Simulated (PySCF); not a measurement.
# Simulated absorption spectrum

Species: C5H6F2O.
SMILES: `FC(F)/C=C\[C@@H]1CO1`

Method: TDDFT wB97X-D/def2-SVPD, vertical, gas phase, core orbitals frozen in the response in PySCF 2.14.0, density-fitted response routines. Geometry: PBE0-D3(BJ)/def2-SVP, one conformer, isolated molecule. Torsions of this conformer, `[F:1][CH:2]([F:3])/[CH:4]=[CH:5]\[C@@H:6]1[CH2:7][O:8]1`: F1–C2–C4–C5 -84°, C4–C5–C6–C7 61°.

Each state is given a Gaussian of 0.25 eV full width at half maximum, with ε(max) = 2.175×10⁸ f / Δν̃ (Δν̃ the width in cm⁻¹). The cross-section is σ = 3.8235×10⁻²¹ ε cm², given in Mb (10⁻¹⁸ cm²). The width is an assumption, not a result. The curve ends short of the highest state used, and states not computed would add to its high-energy end.

| E (eV) | σ (Mb) |
| --- | --- |
| 6.18 | 0.02 |
| 6.23 | 0.13 |
| 6.28 | 0.59 |
| 6.33 | 2.24 |
| 6.38 | 7.11 |
| 6.43 | 18.83 |
| 6.49 | 47.31 |
| 6.54 | 82.24 |
| 6.59 | 116.71 |
| 6.64 | 134.47 |
| 6.69 | 125.25 |
| 6.74 | 94.04 |
| 6.79 | 56.80 |
| 6.84 | 27.55 |
| 6.89 | 10.73 |
| 6.94 | 3.35 |
| 6.99 | 0.84 |
| 7.04 | 0.17 |
| 7.10 | 0.02 |
| 7.15 | 0.00 |
| 7.20 | 0.00 |
| 7.25 | 0.01 |
| 7.30 | 0.04 |
| 7.35 | 0.17 |
| 7.40 | 0.50 |
| 7.45 | 1.23 |
| 7.50 | 2.56 |
| 7.55 | 4.59 |
| 7.60 | 7.21 |
| 7.65 | 9.95 |
| 7.71 | 12.17 |
| 7.76 | 12.04 |
| 7.81 | 9.91 |
| 7.86 | 6.68 |
| 7.91 | 3.66 |
| 7.96 | 1.61 |

Question: Locate the maxima and give the states behind the curve.

Answer: 186 nm (6.65 eV), ε about 35000, made up of S2 (95%); 160 nm (7.73 eV), ε about 3200, made up of S3 (15%) and S4 (85%) (ε in L mol⁻¹ cm⁻¹; maxima over ε = 5, shares over 10%). The states used: S1 6.56 eV (f 0.023); S2 6.65 eV (f 0.312); S3 7.61 eV (f 0.0083); S4 7.75 eV (f 0.026); S5 8.42 eV (f 0.014); S6 8.56 eV (f 0.075).

Question: Coming from long wavelengths, where does ε first pass 100 L mol⁻¹ cm⁻¹?

Answer: At about 198 nm (6.26 eV), 0.29 eV below S1.

Question: On this curve, what absorbance would a 10⁻³ mol/L sample give at 193 nm over a 1 cm path?

Answer: 193 nm is 6.424 eV, where ε is about 4400 L mol⁻¹ cm⁻¹, so A = ε c l ≈ 4.4 (Beer–Lambert, with the gas-phase spectrum and the assumed width).

Question: What would ε be at 6.65 eV, the highest of these maxima, with half the width (0.125 eV)?

Answer: About 68100 L mol⁻¹ cm⁻¹ against 35300, a factor of about 1.9; a lone state at its own centre would give exactly 2.

On one thread of an Intel Xeon Platinum 8488C, shared host, this took 43 s and 0.94 GiB of memory at its peak.
